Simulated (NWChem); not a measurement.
```json
[
 {"": "A", "SMILES": "[OH][Pb][F]", "formula": "PbHOF, singlet", "geometry optimised at": "PBE0/def2-SVP"},
 {"": "B", "SMILES": "[AlH2][PH2]", "formula": "AlPH4", "geometry optimised at": "PBE0/def2-SVP"},
 {"": "C", "SMILES": "[F][Sn]([F])([F])[SiH3]", "formula": "SnSiH3F3", "geometry optimised at": "PBE0/def2-SVP"},
 {"": "D", "SMILES": "C[N](C)[AlH2]", "formula": "C2H8AlN", "geometry optimised at": "PBE-D3(BJ)/def2-SVP"}
]
```

### Question
Rank by vertical ionisation energy (ΔSCF), lowest first, as NWChem gives it at r2SCAN/def2-SVP; def2 core potentials past Kr. Flexible species stand in one conformer each, which need not be the lowest.

### Answer
D (8.29 eV), B (9.37 eV), A (10.15 eV), C (11.36 eV)
